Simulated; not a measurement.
All-electron atom: Po+ in [Hg] 6p3. Calculated with a radial shooting solver on a logarithmic mesh with Libxc functionals: scalar-relativistic Kohn-Sham, r2SCAN, spin-unpolarised, spherical densities, finite nucleus; meta-GGA in the generalised Kohn-Sham scheme; Fermi nuclear charge, rms radius 5.5628 fm.

Radial electron density D(r) = 4 pi r^2 rho(r):

r (bohr),D(r) (e/bohr)
0.002738,50.94
0.003187,59.99
0.003711,69.78
0.00432,80.00
0.005029,90.21
0.005854,99.80
0.006761,107.7
0.007871,114.0
0.009163,117.6
0.01067,118.1
0.01242,115.8
0.01446,111.4
0.01683,106.9
0.01959,104.6
0.02281,106.7
0.02655,114.8
0.03091,128.3
0.03599,143.9
0.0419,156.4
0.04877,160.6
0.05678,154.2
0.0661,140.7
0.07695,128.6
0.08958,126.3
0.1043,135.8
0.1214,148.4
0.1413,150.2
0.1645,134.0
0.1916,107.7
0.223,88.94
0.2596,88.44
0.3022,99.03
0.3518,102.9
0.4096,90.06
0.4768,66.43
0.5551,45.16
0.6462,33.50
0.7523,29.18
0.8689,26.43
1.011,21.80
1.178,15.98
1.371,10.79
1.596,7.200
1.858,4.998
2.163,3.569
2.518,2.472
2.931,1.565
3.412,0.8678
3.973,0.4068
4.625,0.1564
5.384,0.04797
6.268,0.01137
7.297,0.002008
8.495,0.0002529

D(r) has 4 maxima, at r = 0.0102, 0.0480, 0.134, 0.341 bohr, and minima at 0.0199, 0.0854, 0.242 bohr, inside which lie 1.87, 10.96, 30.10 electrons.

Cost: the run behind this took 0.14 s on one thread (processor not recorded).
